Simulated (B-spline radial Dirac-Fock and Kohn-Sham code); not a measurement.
## Total and shell-resolved photoionisation of Es³⁺

System: Es³⁺, [Rn] 5f10.

The run's input, task.json:

```json
{"items": [{
  "Z": 99,
  "q": 3,
  "cfg": [[1, 0, 2], [2, 0, 2], [2, 1, 6], [3, 0, 2], [3, 1, 6], [3, 2, 10], [4, 0, 2], [4, 1, 6], [4, 2, 10], [4, 3, 14], [5, 0, 2], [5, 1, 6], [5, 2, 10], [5, 3, 10], [6, 0, 2], [6, 1, 6]],
  "A": 252,
  "rrms": 5.8505,
  "do": ["binding", "quiet", "photo", "scan"],
  "hv": [60, 74.4, 100, 300, 400, 477.0, 1160.0, 1470.0, 2000, 5190.0, 9560.0, 53000.0, 59318.2, 100000, 167000.0, 200000]
}]}
```

Command: `python xray_run.py task.json out`

The computed values come from a radial finite-basis atomic code: independent-particle photoionisation in a Dirac-Hartree-Slater potential with a Latter tail, all multipoles, thresholds from Dirac-Fock ΔSCF.

Computed thresholds (eV): K 138429.7, L1 26829.5, L2 25901.7, L3 20420.2, M1 7026.3, M2 6604.3, M3 5307.0, M4 4656.7, M5 4408.3, N1 1926.3, N2 1731.1, N3 1377.6, N4 1070.7, N5 1007.6, N6 601.8, N7 584.9, O1 476.3, O2 394.7, O3 305.6, O4 184.0, O5 170.6, O6 39.67, O7 37.70, P1 96.40, P2 69.49, P3 53.94.

```csv
photon energy (eV),total (b),K (%),L (%),M (%),N (%),O (%),P (%)
60,1.835e+07,–,–,–,–,91.0,9.0
74.4,2.263e+07,–,–,–,–,90.0,10.0
100,1.696e+07,–,–,–,–,93.8,6.2
300,542500,–,–,–,–,81.6,18.4
400,921800,–,–,–,–,92.7,7.3
477,866600,–,–,–,–,93.8,6.2
1160,2.693e+06,–,–,–,86.5,12.9,0.6
1470,1.840e+06,–,–,–,86.5,12.9,0.6
2000,1.006e+06,–,–,–,85.8,13.5,0.7
5190,361400,–,–,68.1,26.2,5.3,0.4
9560,101800,–,–,74.4,20.6,4.6,0.5
53000,4744,–,74.4,18.8,5.2,1.3,0.2
59318.2,3532,–,74.5,18.7,5.2,1.3,0.2
100000,886.0,–,74.8,18.5,5.1,1.3,0.2
167000,904.5,74.9,18.8,4.6,1.3,0.3,0.1
200000,575.5,75.5,18.3,4.5,1.3,0.3,0.1
```

Problem. With what power of the photon energy does the total fall between 167000 and 200000 eV?

Solution. As E^-2.51. The non-relativistic Born limit for an s electron far above threshold is E^-3.5; near threshold and at relativistic energies the fall is slower.
